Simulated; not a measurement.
The same hydrolysis along the group B, Ga, In.

Isolated molecules relaxed with PBE0-D4/def2-TZVP; ΔE leaves out vibrations. CCSD(T)/CBS adds triple-zeta CCSD(T) − MP2 to the extrapolated MP2 energy (def2 sets, frozen cores). This one scheme is used for every species. Functionals use def2-TZVPP. Elements past krypton have def2 core potentials. For Ga, In, Se outer-core shells are correlated without core-valence functions, which leaves a few kJ/mol of doubt a bond. Scalar relativity is left out up to krypton. One conformer a species, not always the lowest.

| reaction | MP2/CBS(def2) (kJ/mol) | CCSD(T)/def2-SVP (kJ/mol) | PBE0-D4 (kJ/mol) |
| --- | --- | --- | --- |
| `C[Se]BCl` + H₂O → `OBCl` + `C[SeH]` | -50 | -88 | -59 |
| `C[Se][GaH][Cl]` + H₂O → `[OH][GaH][Cl]` + `C[SeH]` | 52 | 29 | 51 |
| `C[Se][InH][Cl]` + H₂O → `[OH][InH][Cl]` + `C[SeH]` | 89 | 73 | 86 |

Task: Give the CCSD(T)/CBS values in the same order. (An estimate is asked.)

Result: Computed: -56, 49, 83 kJ/mol.

Largest T1 diagnostic: 0.015, for `[OH][InH][Cl]`.

Wall-clock times of runs on species here: PBE0-D4/def2-TZVP vibrational analysis (8 runs), 0.8 s to 2.7 min each. They ran on 2 to 4 threads of AMD EPYC 7R13 or Arm Neoverse V1 (where recorded), plus one NVIDIA H100 GPU for one of the runs. Some shared hosts and GPUs; development build.
